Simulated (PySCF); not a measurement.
A side-by-side comparison of computed properties.

First species: C₄H₁₃ClO₂Si₂.
Numbering: `[CH3:1][CH:2]([CH3:3])[O:4][Si@H:5]([CH2:6][Cl:7])[O:8][SiH3:9]` (hydrogens: H10, H11, H12 on C1; H13 on C2; H14, H15, H16 on C3; H17 on Si5; H18, H19 on C6; H20, H21, H22 on Si9)

Second species: C4H13ClO2Si2.
Atom-mapped SMILES: `[CH3:1][O:2][Si@@H:3]([O:4][CH:5]([CH3:6])[CH3:7])[SiH2:8][Cl:9]` (hydrogens: H10, H11, H12 on C1; H13 on Si3; H14 on C5; H15, H16, H17 on C6; H18, H19, H20 on C7; H21, H22 on Si8)

Levels: PBE0/pcSseg-1 for dipole moment, HOMO energy, LUMO energy and HOMO–LUMO gap; GFN2-xTB for rotational constant A and rotational constant C. Geometries: GFN2-xTB. All species are isolated and taken at one optimised geometry, non-relativistic unless stated; the electronic structure was computed with PySCF and density fitting.

The conformers computed, where there is a choice (atom-mapped SMILES and torsion angles):
- `[CH3:1][CH:2]([CH3:3])[O:4][Si@H:5]([CH2:6][Cl:7])[O:8][SiH3:9]`: C1–C2–O4–Si5 138°, C2–O4–Si5–C6 167°, O4–Si5–C6–Cl7 178°, O4–Si5–O8–Si9 132°
- `[CH3:1][O:2][Si@@H:3]([O:4][CH:5]([CH3:6])[CH3:7])[SiH2:8][Cl:9]`: C1–O2–Si3–O4 53°, O2–Si3–O4–C5 169°, Si3–O4–C5–C6 135°, O2–Si3–Si8–Cl9 -179°

| property | column X | column Y |
| --- | --- | --- |
| dipole moment | 2.34 D | 2.44 D |
| HOMO energy | -7.60 eV | -7.83 eV |
| LUMO energy | -0.49 eV | 0.29 eV |
| HOMO–LUMO gap | 7.11 eV | 8.12 eV |
| rotational constant A | 0.954 GHz | 1.244 GHz |
| rotational constant C | 0.470 GHz | 0.424 GHz |

(1) Which column belongs to which species?

(2) How does each property change from the first species to the second?

Answers

(1) Column X is the second species and column Y the first. The first has 22 atoms and 98 electrons, the second 22 and 98.

(2) dipole moment -0.10 D; HOMO energy +0.23 eV; LUMO energy -0.78 eV; HOMO–LUMO gap -1.01 eV; rotational constant A -0.290 GHz; rotational constant C +0.046 GHz.

On the first: In atomic units the dipole is 0.96 e·bohr (1 au = 2.5417 D). GFN2-xTB frequencies show an imaginary mode (29i cm⁻¹), so this geometry is no minimum at that level.

On the second: In atomic units the dipole is 0.92 e·bohr (1 au = 2.5417 D). A dipole of 2.34 D is allowed in C1, and pure rotational transitions are dipole-allowed.

Of two timed runs behind this (PBE0/pcSseg-1 NMR shielding; inputs of 22 atoms), the shorter took 3.1 min of wall time and the longer 3.5 min, on one thread of Intel Xeon at 2.5 GHz. The hosts were shared with other jobs, which can slow a run.
